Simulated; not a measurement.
Frontier orbitals of `FC(F)(F)B(Cl)Cl`.

| atom | x (Å) | y (Å) | z (Å) |
| --- | --- | --- | --- |
| F1 | -1.116 | 1.278 | 0.307 |
| C2 | -0.121 | 0.415 | 0.575 |
| F3 | 0.972 | 1.139 | 0.866 |
| F4 | -0.461 | -0.250 | 1.682 |
| B5 | 0.149 | -0.542 | -0.700 |
| Cl6 | 0.656 | 0.204 | -2.169 |
| Cl7 | -0.079 | -2.243 | -0.562 |

Charge 0, multiplicity 1. The geometry is a stationary point of PBE0-D4/def2-TZVP. Basis def2-TZVPP.

Orbital energies of one run (eV). Highest occupied ones, from the top: -8.66, -8.79, -9.28, -10.31, -10.39, -10.49, -10.98, -11.22, -11.89, -12.10, -12.18, -13.33, -15.47, -15.48. Empty: -2.97, 0.53, 1.16, 1.20, 2.64, 2.84.

Q: Which functional gave them?
A. revPBE
B. BLYP
C. ωB97X-V
D. B97M-V

A: D. HOMO energies: B97M-V -8.66, ωB97X-V -12.18, revPBE -8.09, BLYP -8.08 eV.

Wall times of runs on this molecule (7 atoms): PBE0-D4/def2-TZVPP single point, 3.7 s; PBE0-D4/def2-TZVP vibrational analysis, 2.5 min. They ran on 4 threads of Arm Neoverse V1. The hosts were shared with other jobs. The program was a development build.
